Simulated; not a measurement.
Reaction (ligand exchange at the Si–C bond): `N=C[SiH](N)F` + NH₃ → `N[SiH](N)F` + `C=N`

Program: an electronic-structure code. Geometries: PBE0-D4/def2-TZVP. ΔE: electronic, gas phase. CBS: MP2 limit from def2 TZ/QZ plus the TZ coupled-cluster correction, frozen cores. This one scheme is used for every species. One conformer a species, not always the lowest.

```
       species  CCSD(T)/CBS(def2) energy (Eh)
`N=C[SiH](N)F`                     -539.41602
           NH₃                      -56.50880
  `N[SiH](N)F`                     -501.43075
         `C=N`                      -94.52360
```

Q: Work out ΔE.

A: ΔE = (-501.43075) + (-94.52360) − (-539.41602) − (-56.50880) = -0.02953 Eh = -77.5 kJ/mol.

Q: What do rigid-rotor, harmonic-oscillator terms from PBE0-D4/def2-TZVP frequencies (298.15 K, 1 bar) make of the CCSD(T)/CBS value? (An estimate is asked.)

A: Computed: ΔZPE = +0.7 kJ/mol, ΔH = -78.6 kJ/mol, ΔS = 11 J/(mol·K), ΔG = -82.1 kJ/mol.

Largest T1 diagnostic among the species: 0.012.

In def2-TZVPP, CCSD(T) changes the Hartree–Fock value by +15.0 kJ/mol (the triples alone add +3.0 kJ/mol) and MP2 changes it by +12.4 kJ/mol. From r2SCAN to r2SCAN0 (25 % exact exchange), in def2-TZVPP and without D4, ΔE moves by −3.8 kJ/mol.

Wall-clock times of runs on species here (4 to 10 atoms): PBE0-D4/def2-TZVPP single point (4 runs), 0.46 to 3.2 s each; PBE0-D4/def2-TZVP vibrational analysis (4 runs), 7.5 s to 2 min each. They ran on 2 to 4 threads of AMD EPYC 7R13 or Arm Neoverse V2 (where recorded). Some hosts were shared with other jobs. The program was a development build.
